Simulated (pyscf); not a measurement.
Structures and frequencies: ωB97X-D3(BJ)/def2-SVP in PySCF. MP2 and CC: frozen core, UHF for open shells. ΔMP2 is the change of the MP2 total energy from the triple- to the quadruple-zeta basis.

Question: For the elementary gas-phase step HO–CH₂–AlH₂ -> H₃C–O–AlH₂ (singlet surface; Al–C, H–O broken, C–H, Al–O formed), what barrier and reaction energy does CCSD(T)/def2-TZVPP + ΔMP2(QZVPP) give, measured from the reactant's lowest minimum found?

Answer: ΔE‡ = 47.1 kcal/mol, ΔE = -32.2 kcal/mol. Zero-point energy shifts the barrier by -3.4 kcal/mol. It is a concerted two-bond exchange, with an imaginary mode of 1631i cm⁻¹. On the product side the descent ends at a structure with a nearly linear C–O–Al unit (the lowest minimum is bent there), not checked by frequencies to be a minimum, 2.1 kcal/mol over the lowest minimum found and 76.6 kcal/mol under the saddle at ωB97X-D3(BJ). What is counted as formed (Al–O) is already present as a longer contact within the reactant molecule. HO–CH₂–AlH₂ is closed by a dative Al–O contact. HO–CH₂–AlH₂ lies 56.8 kcal/mol over its isomer H₃C–AlH–OH (electronic energy, ωB97M-D3(BJ)). H₃C–O–AlH₂ lies 24.5 kcal/mol over its isomer H₃C–AlH–OH (electronic energy, ωB97M-D3(BJ)). One saddle was located; it need not be the lowest between these sides. The CCSD(T) − MP2 part came from the unnamed code, without density fitting, on the same reference.
